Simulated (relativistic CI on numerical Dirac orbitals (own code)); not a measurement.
Energy levels of Lr⁶⁸⁺

Computed by Dirac-Coulomb-Breit CI, KLI orbitals optimised for each configuration, model QED, unscaled Slater integrals (own radial code, finite nucleus).

CI space (outside the closed core [Ar] 3d10): 4s²4p⁵, 4s²4p⁴4d, 4s4p⁶, 4s²4p⁴4f, 4s4p⁵4d, 4s4p⁵4f, 4s²4p³4d4f, 4s4p⁴4d², 4p⁶4d, 4p⁶4f, 4s4p⁴4f², 4s²4p⁴5s, 4p⁵4d4f, 4s²4p³4f5s, 4s²4p⁴5p, 4s4p⁴4d5s, 4p⁶5s, 4s²4p⁴5d, 4s4p⁵5s, 4s²4p⁴5f, 4s²4p⁴5g, 4s4p⁵5p, 4p⁵4f5s, 4s4p⁵5d, 4s²4p⁴6s, 4s4p⁵5f, 4s²4p⁴6p, 4s²4p³4d², 4s²4p²4d³, 4s²4p²4d²4f, 4s4p³4d³, 4s4p³4d²4f, 4s²4p²4d²5s, 4p⁵4d², 4p⁴4d³, 4p⁴4d²4f, 4p⁴4d²5s, 4p⁵4d5s, 4p⁴4d4f5s, 4p⁴4d5s², 4s²4p³5s², 4s²4p²4d5s², 4s²4p²4f5s², 4s4p³4d5s², 4s4p³4f5s². Double excitations out of closed p, d and f shells are left out; levels of such configurations are missing from the list, as are those of other unlisted configurations, and high levels can miss mixing partners. These lack a partner that the ground configuration has and come out too high: 4s²4p⁴5p, 4s²4p⁴5d, 4s4p⁵5s, 4s²4p⁴5f, 4s²4p⁴5g.

The lowest level is 4s²4p⁵ ²P°3/2, with 99 % of that term; Hund's rules for 4s²4p⁵ give ²P° with J = 3/2, in agreement.

```
No.  Configuration  Term     J   E (eV)   %  Lifetime (s)    jj configuration (%)
  1         4s²4p⁵   ²P°   3/2    0.000  99                          4p3/2^3 (99)
  2       4s²4p⁴4d    ⁴D   3/2  257.419  34      9.29e-11      4p3/2^2 4d3/2 (99)
  3       4s²4p⁴4d    ⁴D   5/2  263.155  34      3.81e-11      4p3/2^2 4d3/2 (98)
  4       4s²4p⁴4d    ⁴P   1/2  263.496  52      1.01e-11      4p3/2^2 4d3/2 (99)
  5       4s²4p⁴4d    ²F   7/2  265.063  37      7.27e-03      4p3/2^2 4d3/2 (99)
  6       4s²4p⁴4d    ²D   3/2  279.285  66      6.84e-11      4p3/2^2 4d3/2 (99)
  7       4s²4p⁴4d    ²F   7/2  368.440  49      1.43e-07      4p3/2^2 4d5/2 (99)
  8       4s²4p⁴4d    ⁴F   9/2  369.930  67      1.52e-07     4p3/2^2 4d5/2 (100)
  9       4s²4p⁴4d    ²P   1/2  377.349  62      1.80e-12      4p3/2^2 4d5/2 (99)
 10       4s²4p⁴4d    ²D   5/2  391.149  56      1.38e-09      4p3/2^2 4d5/2 (99)
 11       4s²4p⁴4d    ²P   3/2  400.160  43      4.68e-13      4p3/2^2 4d5/2 (99)
 12       4s²4p⁴4d    ²D   5/2  405.600  61      3.24e-13      4p3/2^2 4d5/2 (98)
 13      4s²4p³4d²   ⁴F°   3/2  525.997  28      1.53e-11      4p3/2 4d3/2^2 (99)
 14      4s²4p³4d²   ²F°   5/2  531.978  24      1.06e-11      4p3/2 4d3/2^2 (98)
 15      4s²4p³4d²   ⁴D°   1/2  532.033  48      6.11e-12      4p3/2 4d3/2^2 (99)
 16      4s²4p³4d²   ²G°   7/2  533.175  26      2.48e-11      4p3/2 4d3/2^2 (99)
 17      4s²4p³4d²   ²P°   3/2  548.753  23      1.26e-11      4p3/2 4d3/2^2 (98)
 18         4s²4p⁵   ²P°   1/2  571.071  99      4.95e-10      4p1/2 4p3/2^4 (99)
 19      4s²4p³4d²   ⁴G°   9/2  635.656  32      2.72e-11  4p3/2 4d3/2 4d5/2 (99)
 20      4s²4p³4d²   ²F°   7/2  638.244  22      7.30e-12  4p3/2 4d3/2 4d5/2 (97)
 21      4s²4p³4d²   ⁴D°   5/2  645.333  26      1.48e-11  4p3/2 4d3/2 4d5/2 (98)
 22      4s²4p³4d²   ²F°   5/2  646.461  25      1.70e-12  4p3/2 4d3/2 4d5/2 (91)
 23      4s²4p³4d²   ⁴D°   3/2  646.870  33      1.39e-12  4p3/2 4d3/2 4d5/2 (95)
 24      4s²4p³4d²   ⁴P°   1/2  646.984  40      1.32e-12  4p3/2 4d3/2 4d5/2 (97)
 25      4s²4p³4d²   ²H°  11/2  647.959  41      1.31e-10  4p3/2 4d3/2 4d5/2 (98)
 26      4s²4p³4d²   ²F°   7/2  650.104  29      2.73e-12  4p3/2 4d3/2 4d5/2 (89)
 27      4s²4p³4d²   ²G°   9/2  654.578  25      2.12e-12  4p3/2 4d3/2 4d5/2 (65)
 28      4s²4p³4d²   ²G°   7/2  659.437  18      6.54e-13  4p3/2 4d3/2 4d5/2 (87)
 29      4s²4p³4d²   ²F°   5/2  662.565  23      6.03e-13  4p3/2 4d3/2 4d5/2 (92)
 30      4s²4p³4d²   ²P°   3/2  666.275  22      4.35e-13  4p3/2 4d3/2 4d5/2 (95)
```

Energies count from the lowest computed level; ° marks odd parity; lifetimes are radiative, by E1, M1, E2, M2, E3 decay to levels of this space only. Filled j subshells are mostly left out of the jj labels.

The mean weight of the leading LS term, summed over parents, in these 30 levels is 41 %, and that of the leading jj configuration (from the same eigenvectors) 96 %, so jj coupling describes them better and the LS labels are nominal.

At this charge energies of transitions that change n are usually good to better than 1 %, and those within a shell (Δn = 0) to a few per cent.

LS names give the leading component of a level, which can be under half, so a name can repeat, a term be missing and a line seem to break the LS rules.

The calculation behind this took 26 s (wall time) on one thread of Intel Xeon Platinum 8259CL (Skylake/Cascade Lake). The host was shared with other jobs.
